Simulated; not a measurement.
Initial-state core-level shifts of the seaborgium ion Sg+ when its valence configuration changes from [Rn] 5f14 6d3 7s2. Calculated with a radial shooting solver on a logarithmic mesh with Libxc functionals: Dirac Kohn-Sham, BLYP, spin-unpolarised, spherical densities, finite nucleus; open shells fill j = l - 1/2 first; Fermi nuclear charge, rms radius 5.97 fm (estimated from 0.836 A^(1/3) + 0.57 fm). Shifts are changes of the shell-averaged eigenvalues in eV (positive: less bound); the change of the density at the nucleus, which sets a Mossbauer isomer shift, is in e/bohr^3, on a base of 2.053e+07.

valence	3p	4p	5p	6s	density at nucleus
5f13 6d3 7s2 7p1	-10.788	-10.645	-10.115	-7.227	+837
5f14 6d3 7s1 7p1	-1.129	-1.133	-1.130	-1.119	-682
5f14 6d2.5 7s2 7p0.5	-1.541	-1.537	-1.537	-1.533	+140
5f13 6d4 7s2	-7.562	-7.431	-6.910	-4.065	+530
5f14 6d3 7s1.5 7p0.5	-0.570	-0.572	-0.571	-0.565	-336
5f13.5 6d3.5 7s2	-3.752	-3.691	-3.443	-2.046	+263
5f13 6d5 7s1	-6.062	-5.938	-5.417	-2.556	-383
5f13 6d2.5 7s2 7p1.5	-12.438	-12.288	-11.750	-8.832	+1005
5f14 6d2 7s2 7p1	-3.115	-3.107	-3.105	-3.091	+291

Cost: 10 timed runs behind this took 0.27 to 0.3 s of wall time each (median 0.28 s), on one thread (processor not recorded).
